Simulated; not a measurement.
Gas-phase electronic energies from the program, PBE0-D4/def2-TZVP geometries. CCSD(T)/CBS adds triple-zeta CCSD(T) − MP2 to the extrapolated MP2 energy (def2 sets, frozen cores). Functionals use def2-TZVPP. B3LYP here is the variant with VWN-RPA as its local correlation; programs differ in this. Elements past krypton have def2 core potentials. For Sb outer-core shells are correlated without core-valence functions, which leaves a few kJ/mol of doubt a bond. One conformer a species, not always the lowest.

Reaction (redistribution): `[F][AlH][SbH2]` + `BCN[SiH2]C` → `[BH2][AlH][SbH2]` + `C[SiH2]NCF`

`[F][AlH][SbH2]`:

Z-matrix (Å, degrees):
```
Al
Sb 1 2.636
F 1 1.653 2 116.3
H 1 1.582 2 127.3 3 -177.1
H 2 1.710 1 88.3 3 -146.1
H 2 1.709 1 87.8 3 -54.4
```

`BCN[SiH2]C`:

Z-matrix (Å, degrees):
```
C
N 1 1.443
B 1 1.544 2 118.3
H 1 1.113 2 112.7 3 -119.6
H 1 1.103 2 111.5 3 125.7
Si 2 1.719 1 124.4 3 171.9
H 2 1.006 1 113.9 3 11.4
H 3 1.200 1 121.8 2 -6.1
H 3 1.197 1 118.7 2 176.0
C 6 1.867 2 111.8 1 62.9
H 6 1.497 2 112.1 1 -57.5
H 6 1.488 2 106.0 1 -175.7
H 10 1.092 6 111.1 2 60.2
H 10 1.093 6 110.4 2 -179.4
H 10 1.093 6 111.1 2 -60.3
```

`[BH2][AlH][SbH2]`:

```xyz
8

B    -0.413   -0.980   -1.521
Al    0.832   -0.389    0.067
Sb   -0.303    0.753    2.186
H    -1.011   -2.021   -1.523
H    -0.641   -0.263   -2.456
H     2.408   -0.609    0.135
H     0.685    2.119    1.898
H    -1.558    1.390    1.215
```

`C[SiH2]NCF`:

Z-matrix (Å, degrees):
```
C
Si 1 1.863
H 1 1.093 2 109.5
H 1 1.092 2 111.5 3 118.7
H 1 1.092 2 111.5 3 -119.7
N 2 1.740 1 109.3 3 174.8
H 2 1.491 1 109.0 3 -60.6
H 2 1.488 1 111.9 3 58.1
C 6 1.402 2 124.1 1 43.8
H 6 1.009 2 117.1 1 -164.1
F 9 1.404 6 113.0 2 74.2
H 9 1.093 6 111.3 2 -166.9
H 9 1.093 6 110.6 2 -44.3
```

```
           species  B3LYP energy (Eh)
  `[F][AlH][SbH2]`         -584.56409
      `BCN[SiH2]C`         -451.43103
`[BH2][AlH][SbH2]`         -510.61410
      `C[SiH2]NCF`         -525.28390
```

Problem. Work out ΔE.

Solution. ΔE = (-510.61410) + (-525.28390) − (-584.56409) − (-451.43103) = 0.09712 Eh = +2.64 eV. CCSD(T)/CBS gives +2.72 eV.

Largest T1 diagnostic among the species: 0.014.

From PBE to PBE0 (25 % exact exchange), in def2-TZVPP and without D4, ΔE moves by +0.06 eV.

Wall times of runs on species here (6 to 15 atoms): PBE0-D4/def2-TZVPP single point (4 runs), 3.2 to 3.9 s each on 2 to 4 threads; PBE0-D4/def2-TZVP relaxation (4 runs), 33 s to 2.6 min each on 2 to 4 threads; PBE0-D4/def2-TZVP vibrational analysis (2 runs), 1.7 to 2 min each on 2 threads; CCSD(T)/def2-TZVPP single point (4 runs), 43 s to 18 min each on 2 to 4 threads. They ran on Arm Neoverse V1 or Intel Xeon Platinum 8259CL. The hosts were shared, and the program was a development build.
